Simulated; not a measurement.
Task: These are the eigenvalues of the occupied orbitals of an atom or ion with whole-number occupations (eV). All-electron calculation, Dirac Kohn-Sham, LB94 model potential, spin-unpolarised, spherical densities, finite nucleus; Fermi nuclear charge, rms radius of each element as measured or else 0.836 A^(1/3) + 0.57 fm. Program: a radial shooting solver on a logarithmic mesh with Libxc functionals.

| orbital | eigenvalue |
|---|---|
| 1s1/2 | -135562.2 |
| 2s1/2 | -26011.84 |
| 2p1/2 | -25195.25 |
| 2p3/2 | -19891.92 |
| 3s1/2 | -6744.371 |
| 3p1/2 | -6358.660 |
| 3p3/2 | -5117.728 |
| 3d3/2 | -4500.246 |
| 3d5/2 | -4257.974 |
| 4s1/2 | -1821.089 |
| 4p1/2 | -1641.815 |
| 4p3/2 | -1309.845 |
| 4d3/2 | -1022.656 |
| 4d5/2 | -962.9640 |
| 4f5/2 | -585.1901 |
| 4f7/2 | -568.7340 |
| 5s1/2 | -456.6201 |
| 5p1/2 | -383.1647 |
| 5p3/2 | -297.1432 |
| 5d3/2 | -188.7330 |
| 5d5/2 | -175.9530 |
| 6s1/2 | -107.9056 |
| 6p1/2 | -85.1250 |
| 6p3/2 | -69.9101 |
| 5f5/2 | -57.8503 |
| 5f7/2 | -55.9683 |

Which element is it, and in what charge state? The configuration may be excited. Open shells, if any, fill j = l - 1/2 first.

Result: Z = 98, californium, charge +4: Cf4+ in [Rn] 5f8. The list shows which subshells hold electrons but not how many an open one holds; the 1s level, -4981.8 hartree, gives Z - s = 99.8 by -(Z - s)^2/2, which with screening and relativity narrows Z to a few neighbours, and the depths of the outer levels then fix element, charge and occupations together.

The run behind this took 0.25 s of wall time on one thread (processor not recorded).
